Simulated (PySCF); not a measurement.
Geometries of 2 isomers of C3H10Ge, from PBE0-D3(BJ)/def2-SVP geometry optimisation, gas phase in PySCF. One conformer each, no zero-point energy, no frequencies.

Question: Which is lower in electronic energy at this level?
A.
```xyz
14
angstrom
C     -0.199    1.779   -0.473
Ge     0.083    0.106    0.500
C      1.645   -0.826   -0.222
C     -1.503   -1.028    0.341
H      0.678    2.437   -0.381
H     -0.367    1.576   -1.542
H     -1.076    2.316   -0.082
H      0.331    0.426    1.995
H      1.856   -1.739    0.353
H      1.468   -1.111   -1.270
H      2.535   -0.181   -0.186
H     -1.700   -1.263   -0.716
H     -2.388   -0.520    0.753
H     -1.364   -1.974    0.885
```
B.
```xyz
14
angstrom
C      1.550   -0.207    0.693
C      0.934   -0.043   -0.687
C     -0.526   -0.485   -0.774
Ge    -1.772    0.544    0.344
H      2.609    0.092    0.699
H      1.496   -1.254    1.032
H      1.032    0.407    1.448
H      1.527   -0.620   -1.419
H      1.017    1.012   -1.003
H     -0.625   -1.548   -0.495
H     -0.891   -0.402   -1.811
H     -1.688    0.138    1.828
H     -1.446    2.049    0.234
H     -3.219    0.315   -0.134
```

Answer: A. That is `[CH3][GeH]([CH3])[CH3]`, 13.0 kcal/mol below the other.

| SMILES | atoms numbered as above | E (Eh) | relative (kcal/mol) | relative (kJ/mol) | dipole (D) |
| --- | --- | --- | --- | --- | --- |
| [CH3][GeH]([CH3])[CH3] | [CH3:1][GeH:2]([CH3:3])[CH3:4] | -2196.60198 | 0.0 | 0.0 | 0.55 |
| CC[CH2][GeH3] | [CH3:1][CH2:2][CH2:3][GeH3:4] | -2196.58121 | 13.0 | 54.5 | 0.89 |

Run times: of two timed runs behind this (PBE0-D3(BJ)/def2-SVP geometry optimisation; inputs of 14 atoms), the shorter needed 21 s of wall time and the longer 26 s, on one thread (processor not recorded).
